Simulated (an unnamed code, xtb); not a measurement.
**Ranking isomers of CH6ClSi2**

8 gas-phase structures of CH6ClSi2, found in a search over its isomers (lower ones may exist). Each was relaxed with GFN2-xTB; where two conformers were screened, the lower at r2SCAN-D4/def2-SVP is listed:

A. `[CH2][SiH2][SiH2]Cl`, a doublet
B. `[SiH3][CH][SiH2]Cl`, a doublet
C. `C[Si]([SiH3])Cl`, a doublet
D. `[CH2][Si@H]([SiH3])Cl`, a doublet
E. `C[SiH][SiH2]Cl`, a doublet
F. `[SiH2]C[SiH2]Cl`, a doublet
G. `C[Si@H]([SiH2])Cl`, a doublet
H. `C[SiH2][SiH]Cl`, a doublet

Q: Which do you expect lowest at r2SCAN-D4/def2-SVP, and how would the others follow?

A: Calculated order at r2SCAN-D4/def2-SVP: C (0.0), G (0.1), H (1.2), F (3.0), E (3.0), B (13.3), D (14.5), A (16.6) kcal/mol. Less than 1 kcal/mol parts C and G; F and E, so the order within those pairs means little.

Energies above the lowest of each column, in kcal/mol; the last columns are at PBE0-D3(BJ)/pcseg-1 geometries and were run for some of them only (a dash: not run or not comparable):

```json
{"structure": "C", "GFN2-xTB": "0.0", "HF/STO-3G": "0.0", "r2SCAN-D4/def2-SVP": "0.0", "PBE0-D3(BJ)/pcseg-1": "0.0", "CCSD(T)/def2-SVP + ΔMP2/def2-TZVPP": "0.7"}
{"structure": "G", "GFN2-xTB": "2.8", "HF/STO-3G": "6.3", "r2SCAN-D4/def2-SVP": "0.1", "PBE0-D3(BJ)/pcseg-1": "0.2", "CCSD(T)/def2-SVP + ΔMP2/def2-TZVPP": "0.0"}
{"structure": "H", "GFN2-xTB": "1.6", "HF/STO-3G": "1.1", "r2SCAN-D4/def2-SVP": "1.2", "PBE0-D3(BJ)/pcseg-1": "1.1", "CCSD(T)/def2-SVP + ΔMP2/def2-TZVPP": "1.5"}
{"structure": "F", "GFN2-xTB": "3.6", "HF/STO-3G": "13.0", "r2SCAN-D4/def2-SVP": "3.0", "PBE0-D3(BJ)/pcseg-1": "–", "CCSD(T)/def2-SVP + ΔMP2/def2-TZVPP": "–"}
{"structure": "E", "GFN2-xTB": "0.9", "HF/STO-3G": "7.3", "r2SCAN-D4/def2-SVP": "3.0", "PBE0-D3(BJ)/pcseg-1": "–", "CCSD(T)/def2-SVP + ΔMP2/def2-TZVPP": "–"}
{"structure": "B", "GFN2-xTB": "11.4", "HF/STO-3G": "10.7", "r2SCAN-D4/def2-SVP": "13.3", "PBE0-D3(BJ)/pcseg-1": "–", "CCSD(T)/def2-SVP + ΔMP2/def2-TZVPP": "–"}
{"structure": "D", "GFN2-xTB": "20.6", "HF/STO-3G": "10.1", "r2SCAN-D4/def2-SVP": "14.5", "PBE0-D3(BJ)/pcseg-1": "–", "CCSD(T)/def2-SVP + ΔMP2/def2-TZVPP": "–"}
{"structure": "A", "GFN2-xTB": "20.6", "HF/STO-3G": "10.9", "r2SCAN-D4/def2-SVP": "16.6", "PBE0-D3(BJ)/pcseg-1": "–", "CCSD(T)/def2-SVP + ΔMP2/def2-TZVPP": "–"}
```

CCSD(T)/def2-SVP + ΔMP2/def2-TZVPP has C and G within 1 kcal/mol of each other at the bottom, and every level picks one of them. CCSD(T)/def2-SVP + ΔMP2/def2-TZVPP orders those it was run on as G (0.0), C (0.7), H (1.5) kcal/mol. Less than 1 kcal/mol parts G and C; C and H, so the order within those pairs means little. Some further structures that were screened fall inside this span and aren't listed. Flexible structures stand in one conformer each, not always the lowest. Frequencies (PBE0-D3(BJ)/pcseg-1) were run for C, G, H alone. Open shells are spin-unrestricted. ΔMP2 is the change of the MP2 energy from the smaller to the larger basis.

Over these structures GFN2-xTB departs from r2SCAN-D4/def2-SVP by 2.3 kcal/mol on average once a common shift is removed. The r2SCAN-D4/def2-SVP energy: about 1.8 s on a shared host (unnamed code).

Hardware for the timed run behind this: 2 threads of Intel Xeon 6975P-C (Granite Rapids). The machine was shared, and the unnamed code was a development build.
